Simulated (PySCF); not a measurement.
# Computed properties of Al(Cl)(OMe)(SeH) (CH₄AlClOSe), SMILES C[O][Al]([Cl])[SeH]

Al(Cl)(OMe)(SeH) (CH4AlClOSe), SMILES C[O][Al]([Cl])[SeH]. The structure is a stationary point at ωB97X-D3(BJ)/def2-SVP. Other conformers were not sampled. All values are computed for the isolated molecule unless a solvent is named; none is compared with measurement here.

**Structure.** The optimised structure has Cs symmetry. All 21 harmonic modes at ωB97X-D3(BJ)/def2-SVP (PySCF) are real, so it is a minimum. With heavy atoms numbered as in [Al:1]([Cl:2])([O:3][CH3:4])[SeH:8], the shortest bond between them is O3–C4 at 1.400 Å and the longest Al1–Se8 at 2.279 Å.

**Vibrations.** The strongest infrared lines (harmonic, unscaled, degenerate partners summed) lie at 1269 cm⁻¹ (418 km/mol, O 58 %, C 31 %), 567 cm⁻¹ (107 km/mol, Al 45 %, H 34 %, Cl 20 %), 3032 cm⁻¹ (86 km/mol, H 97 %). The softest mode is at 71 cm⁻¹ and the zero-point energy is 33.3 kcal/mol.

**Electronic structure.** HF/def2-TZVP (PySCF) places the frontier levels at -10.05 and 2.32 eV, a gap of 12.37 eV, and gives a dipole moment of 0.92 D and a mean polarisability of 70.9 bohr³. PBE/def2-TZVP (PySCF) at the same geometry gives -6.36 and -1.55 eV, so its gap is 7.56 eV narrower. An orbital gap is neither the optical nor the fundamental gap.

**Excitations.** TDDFT-M06-2X/def2-SVPD (PySCF) has S1 at 5.41 eV (229 nm, f = 0.032, weak); the most intense of the 10 singlets computed lies at 7.21 eV (f = 0.38). T1 (TDA) is at 5.14 eV. TDDFT-PBE/def2-SVPD (PySCF) puts S1 at 4.73 eV. No vertical singlet excitation falls in the visible range (under 3.1 eV).

**NMR.** GIAO shifts at KT2/pcSseg-1 (PySCF) (non-relativistic, atoms alike by connectivity averaged): ¹³C at 59.2 ppm against TMS; ¹H from 0.3 to 4.4 ppm against TMS. Without spin–orbit terms, shifts of atoms bonded to Cl or Br come out too high.
